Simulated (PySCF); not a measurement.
HAl (SMILES [AlH]), singlet, geometry from GFN2-xTB (such geometries of metal compounds can be far from the true shape).

PySCF was given this input:
```python
from pyscf import gto, scf, mp

mol = gto.M(
    atom='''
Al   -0.000000   -0.000000   -0.115220
H     0.000000    0.000000    1.497855
''',
    basis='cc-pvtz',
    charge=0,
    spin=0,
    verbose=3,
)

mf = scf.RHF(mol)
mf.kernel()

pt = mp.MP2(mf)
pt.kernel()
print('E(MP2) = %.10f' % pt.e_tot)
```

Problem. What is the computed total energy (MP2/cc-pVTZ run with PySCF)?

Solution. -242.5867 Eh

Problem. Estimate the SCF-reference HOMO energy that MP2/cc-pVTZ returns for this input.

Solution. -7.82 eV

Problem. Give the number of basis functions at the level MP2/cc-pVTZ.

Solution. 48
